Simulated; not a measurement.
Reactions of `O=C(S)N[SiH3]`.

Computed with an electronic-structure code on PBE0-D4/def2-TZVP structures; ΔE is electronic, products minus reactants. CCSD(T)/CBS adds triple-zeta CCSD(T) − MP2 to the extrapolated MP2 energy (def2 sets, frozen cores). This one scheme is used for every species. Elements past krypton have def2 core potentials. For Ge, Sn, Te outer-core shells are correlated without core-valence functions, which leaves a few kJ/mol of doubt a bond. Scalar relativity is left out up to krypton. Each species was taken in one conformer, which may not be the lowest.

Q: Order these by ΔE at CCSD(T)/CBS, lowest first. (An estimate is asked.)
A. `O=C(S)N[SiH3]` + `[OH][Sn][F]` → `[F][Sn][O][SiH3]` + `NC(=O)S`
B. `O=C(S)N[SiH3]` + `N[SiH2]S` → `N[SiH2]S[SiH3]` + `NC(=O)S`
C. `O=C(S)N[SiH3]` + H₂Te → `O=C(S)[TeH]` + `N[SiH3]`
D. `O=C(S)N[SiH3]` + `C=NCO` → `C=NCO[SiH3]` + `NC(=O)S`
E. `O=C(S)N[SiH3]` + H₂S → `[SiH3]S` + `NC(=O)S`
F. `O=C(S)N[SiH3]` + `[OH][GeH]([OH])[OH]` → `[OH][GeH]([OH])[O][SiH3]` + `NC(=O)S`

A: A (-0.59 eV), F (-0.48 eV), D (-0.36 eV), B (-0.10 eV), E (+0.01 eV), C (+0.33 eV).

Largest T1 diagnostic: 0.018, for `[OH][Sn][F]`.

Wall times of runs on species here: PBE0-D4/def2-TZVP vibrational analysis (10 runs), 1.5 s to 1.7 min each. They ran on 2 to 4 threads of various AMD EPYC and Arm Neoverse processors (where recorded). Some shared hosts; development build.
